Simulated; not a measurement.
Reactions of CH$_{4}$BNO (`N=CBO`).

Calculated with an electronic-structure code (gas phase, PBE0-D4/def2-TZVP geometries, no zero-point term in ΔE). CCSD(T)/CBS adds triple-zeta CCSD(T) − MP2 to the extrapolated MP2 energy (def2 sets, frozen cores). This one scheme is used for every species. def2 core potentials past Kr. For Ge, Te outer-core shells are correlated without core-valence functions, which leaves a few kJ/mol of doubt a bond. Scalar relativity is left out up to krypton. One conformer a species, not always the lowest.

```
                                                     reaction  MP2/CBS(def2) (eV)  CCSD(T)/CBS(def2) (eV)
`N=CBO` + `C[SiH2][Te][SiH3]` → `C[SiH2]BO` + `N=C[Te][SiH3]`                1.51                    1.42
                            `N=CBO` + `COC` → `COCBC=N` + H₂O                1.56                    1.55
                                `N=CBO` + H₂O → `OBO` + `C=N`               -1.19                   -1.19
              `N=CBO` + `C=CS[SiH3]` → `C=CSBO` + `N=C[SiH3]`                0.22                    0.20
                                           `N=CBO` → `NB1CO1`               -0.44                   -0.32
                                `N=CBO` + NH₃ → `N=CBN` + H₂O                0.13                    0.14
     `N=CBO` + `N[SiH2][GeH3]` → `O[BH][GeH3]` + `N=C[SiH2]N`                0.53                    0.52
                                           `N=CBO` → `OB1CN1`               -0.10                    0.04
                            `N=CBO` + `NCS` → `OBNCS` + `C=N`               -1.09                   -1.06
                          `N=CBO` + `CBF` → `CB(F)BC=N` + H₂O                1.96                    1.91
```

Largest T1 diagnostic: 0.015, for `CB(F)BC=N`.

Wall-clock times of runs on species here (3 to 14 atoms): PBE0-D4/def2-TZVP relaxation (23 runs), 0.8 s to 2 min each; PBE0-D4/def2-TZVP vibrational analysis (17 runs), 0.8 s to 3.6 min each. They ran on 2 to 4 threads of various AMD EPYC, Arm Neoverse and Intel Xeon processors (where recorded). Some hosts were shared with other jobs. The program was a development build.
